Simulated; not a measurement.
The numbers below are computed, except where a source is named.
Exchange energies: the exact (Fock) value of the Kohn-Sham orbitals and density-functional approximations, in hartree. Species: Hg [Hg]; Bi [Hg] 6p3; Lu68+ [He] 2s1. Level of theory: non-relativistic Kohn-Sham, r2SCAN, spin-polarised, spherical densities, point nucleus; meta-GGA in the generalised Kohn-Sham scheme (a radial shooting solver on a logarithmic mesh with Libxc functionals). Every spin shell is full or empty, so the densities are truly spherical. Functionals are evaluated on that one density, not self-consistently.

functional        Hg        Bi     Lu68+
exact       -345.132  -366.194  -50.8907
LDA          -332.07   -352.40   -44.192
PBE          -344.01   -364.84   -50.177
RPBE         -344.42   -365.26   -50.965
PW91         -345.35   -366.25   -50.335
B86b         -345.19   -366.08   -50.632
EV93         -343.42   -364.18   -52.952
SCAN         -345.37   -366.32   -50.756
MS2          -342.89   -363.67   -51.049

Cost: 3 timed runs behind this took 0.05 to 0.28 s of wall time each, on one thread (processor not recorded).
